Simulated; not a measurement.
Reaction (cleavage of the Si–Ge bond): `C[SiH](N)[GeH2][NH2]` + NH₃ → `C[SiH](N)N` + `[NH2][GeH3]`

Isolated molecules relaxed with PBE0-D4/def2-TZVP; ΔE leaves out vibrations. CCSD(T)/CBS is the MP2 limit (def2-TZVPP, def2-QZVPP) plus CCSD(T) − MP2 in def2-TZVPP, frozen cores. This one scheme is used for every species. Functionals use def2-TZVPP. For Ge outer-core shells are correlated without core-valence functions, which leaves a few kJ/mol of doubt a bond. Scalar relativity is left out up to krypton. One conformer a species, not always the lowest.

**Question.** Is it downhill or uphill in electronic energy at CCSD(T)/CBS, and by how much? (Best estimate.)

**Answer.** The program gave: Downhill: ΔE = -12.1 kcal/mol.

**Question.** What do these levels give: PBE-D4, r2SCAN-D4, ωB97X-V, r2SCAN, PBE0, MP2/def2-TZVPP, SCS-MP2/def2-TZVPP, CCSD(T)/def2-TZVPP, MP2/def2-QZVPP, SCS-MP2/def2-QZVPP, HF/CBS(def2), MP2/CBS(def2)? (Estimate.)

**Answer.** Computed: PBE-D4 -8.3, r2SCAN-D4 -11.9, ωB97X-V -12.5, r2SCAN -12.2, PBE0 -11.0, MP2/def2-TZVPP -12.9, SCS-MP2/def2-TZVPP -13.8, CCSD(T)/def2-TZVPP -12.2, MP2/def2-QZVPP -13.0, SCS-MP2/def2-QZVPP -14.1, HF/CBS(def2) -19.1, MP2/CBS(def2) -12.8 kcal/mol.

Largest T1 diagnostic among the species: 0.011.

In def2-TZVPP, CCSD(T) changes the Hartree–Fock value by +6.3 kcal/mol (the triples alone add +0.9 kcal/mol) and MP2 changes it by +5.6 kcal/mol. From PBE to PBE0 (25 % exact exchange), in def2-TZVPP and without D4, ΔE moves by −1.6 kcal/mol. The D4 term adds +1.8 kcal/mol with B3LYP and +1.1 kcal/mol with PBE0; it sums over pairs of atoms, weighted by their polarisabilities, and B3LYP, whose exchange is more repulsive, gets the larger term.

B3LYP here is the variant with VWN-RPA as its local correlation; programs differ in this.

Wall-clock times of runs on species here (4 to 15 atoms): PBE-D4/def2-TZVPP single point (4 runs), 1.1 to 3.6 s each on 2 to 4 threads, plus one NVIDIA H100 GPU for one of the runs; wB97X-V/def2-TZVPP single point (4 runs), 1.9 to 6.5 s each on 2 to 4 threads, plus one NVIDIA H100 GPU for one of the runs; CCSD(T)/def2-QZVPP single point, 10 s on 2 threads; PBE0-D4/def2-TZVP vibrational analysis (3 runs), 7.5 s to 1.8 min each on 2 to 4 threads. They ran on AMD EPYC 7R13 or Arm Neoverse V2 (where recorded). Some hosts and some GPUs were shared, and the program was a development build.
